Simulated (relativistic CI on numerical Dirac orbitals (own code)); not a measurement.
**What each ingredient does to the levels of Og²⁺**

Base calculation: Dirac-Coulomb-Breit CI, separate exchange-only KLI orbitals for each configuration, model QED (radiative potential, 1s self-energy scaled to tabulated hydrogen-like ionisation energies up to Z = 110 and extrapolated), valence Slater integrals scaled by 0.85, P86 correlation energy added to each configuration.

Configuration list (outside the closed core [Rn] 5f14 6d10): 7s2.7p4, 7s2.7p3.7d, 7s2.7p3.8s, 7s.7p5, 7s2.7p3.7f, 7s2.7p3.8p, 7s2.7p3.6f, 7s2.7p3.9s, 7s2.7p3.8d, 7s2.7p3.9p, 7p6, 7s2.7p3.10s, 7s2.7p3.5g, 7s.7p4.7d, 7s2.7p3.9d, 7s2.7p3.10p, 7s2.7p3.8f, 7s2.7p2.6f.7d, 7s.7p4.7f, 7s2.7p2.7d.7f, 7s2.7p2.7d2, 7s2.7p.7d3, 7s2.7p.7d2.8s, 7s2.7p.7d2.7f, 7s2.7p.7d2.8p, 7s2.7p.6f.7d2, 7s2.7p2.6f2, 7s2.7p.6f2.7d, 7s2.7p.6f2.8s, 7s2.7p.6f2.7f, 7s2.7p.6f2.8p, 7s2.7p.6f3, 7s2.7p2.7f2, 7s2.7p.7d.7f2, 7s2.7p.7f2.8s, 7s2.7p.7f3, 7s2.7p.7f2.8p, 7s2.7p.6f.7f2, 7s2.7p2.8s2, 7s2.7p.7d.8s2, 7s2.7p.7f.8s2, 7s2.7p.8s2.8p, 7s2.7p.6f.8s2, 7s2.7p2.7d.8s, 7s2.7p.7d.7f.8s, 7s2.7p.7d.8s.8p, 7s2.7p.6f.7d.8s. Double excitations out of closed p, d and f shells are left out; levels of such configurations are missing from the list, as are those of other unlisted configurations, and high levels can miss mixing partners. These lack a partner that the ground configuration has and come out too high: 7s2.7p3.9s, 7s2.7p3.8d, 7s2.7p3.9p, 7s2.7p3.10s, 7s2.7p3.5g.

Variants: (1) self-excluded LDA correlation estimate; (2) valence Slater integrals scaled by 0.75; (3) Breit term removed; (4) one mean potential for all configurations. Shifts of the energy above 7s2.7p4 3P_2, in cm⁻¹, for the lowest level and the first level of each name with at least 55 % of one term (blank where a level changes its place among those of its configuration and J or its character, or is not in the variant):

| Level | Base | Δ(1) | Δ(2) | Δ(3) | Δ(4) |
| --- | --- | --- | --- | --- | --- |
| 7s2.7p4 3P_2 | 0.0 | 0.0 | 0.0 | 0.0 | 0.0 |
| 7s2.7p4 1S_0 | 10053.3 | +6.2 | -1109.1 | +41.2 | +38.2 |
| 7s2.7p4 3P_1 | 90959.8 | +25.2 | +608.6 | +1294.1 | -626.0 |
| 7s2.7p3.7d 3P°_0 | 92588.9 | +316.3 | -505.3 | -156.5 | -368.3 |
| 7s2.7p4 1D_2 | 94901.7 | +79.4 | +208.0 | +1103.7 | -575.0 |
| 7s2.7p3.8p 3P_0 | 118968.6 | +1628.5 | -1212.6 | -186.5 | +845.8 |
| 7s2.7p3.8d 3P°_0 | 143747.5 | +2666.4 | -965.3 | -156.0 | +185.6 |

For a near-neutral ion this model can misplace configurations by up to about 10,000 cm⁻¹ (more where the count of f electrons changes) and terms by 10 to 25 % of their spread. Rates follow the energies as ν³ (E1, M1) or ν⁵ (E2), so they and the lifetimes can be off by large factors. The fine structure of a lone outer electron comes out too small, for d and f at times inverted, and misplaced configurations move strength between like terms.

Ionisation energy from the two ground configurations alone: base 24.85 eV; self-excluded LDA correlation estimate 25 eV; valence Slater integrals scaled by 0.75 24.82 eV; Breit term removed 24.84 eV.

LS names give the leading component of a level, which can be under half, so a name can repeat, a term be missing and a line seem to break the LS rules.

Run times: 5 timed runs behind this needed 11 to 23 s of wall time each (median 23 s), on one thread of Arm Neoverse N1. The hosts were shared with other jobs, which can slow a run.
